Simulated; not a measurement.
Consider the ligand exchange at a Zr–N bond: `CC(C)[NH][Zr]([F])([F])[F]` + NH₃ → `[NH2][Zr]([F])([F])[F]` + `CC(C)N`.

Program: an electronic-structure code. Geometries: PBE0-D4/def2-TZVP. ΔE: electronic, gas phase. CBS: MP2 limit from def2 TZ/QZ plus the TZ coupled-cluster correction, frozen cores. This one scheme is used for every species. DFT in def2-TZVPP. Elements past krypton have def2 core potentials. For Zr outer-core shells are correlated without core-valence functions, which leaves a few kJ/mol of doubt a bond. Each species was taken in one conformer, which may not be the lowest.

CCSD(T)/CBS gives +14.6 kJ/mol.

Another level gave +10.2 kJ/mol. Which?
A. PBE-QIDH/def2-TZVPP
B. CCSD(T)/def2-TZVPP
C. PBE0/def2-TZVPP
D. HF/def2-TZVPP

A. PBE-QIDH 10.2, PBE0 3.9, CCSD(T)/def2-TZVPP 16.1, HF/def2-TZVPP -5.5 kJ/mol.

Largest T1 diagnostic among the species: 0.017.

Leaving LDA and LC-ωPBE aside and taking each functional with its dispersion term where it has one, the values, not all of them listed here, spread over 4.3 kJ/mol, from B2PLYP to BLYP-D4. LDA lies +7.7 kJ/mol from PBE without D4. The D4 term adds +10.2 kJ/mol with B3LYP and +6.1 kJ/mol with PBE0; it sums over pairs of atoms, weighted by their polarisabilities, and B3LYP, whose exchange is more repulsive, gets the larger term. In def2-TZVPP, CCSD(T) changes the Hartree–Fock value by +21.6 kJ/mol (the triples alone add +3.8 kJ/mol) and MP2 changes it by +23.9 kJ/mol.

B3LYP here is the variant with VWN-RPA as its local correlation; programs differ in this.

CCSD(T)/CBS has its own doubt, a few kJ/mol and more with outer-core shells, so smaller differences from it don't rank the levels.

Wall times of runs on species here (4 to 16 atoms): BLYP-D4/def2-TZVPP single point (4 runs), 0.46 to 6 s each on 2 to 4 threads, plus one NVIDIA H100 GPU for one of the runs; CCSD(T)/def2-TZVPP single point (4 runs), 1.6 s to 2.2 min each on 2 to 4 threads, plus one NVIDIA H100 GPU for one of the runs. They ran on AMD EPYC 7R13 or Arm Neoverse V2 (where recorded). Some hosts and some GPUs were shared, so the times are rough. The program was a development build.
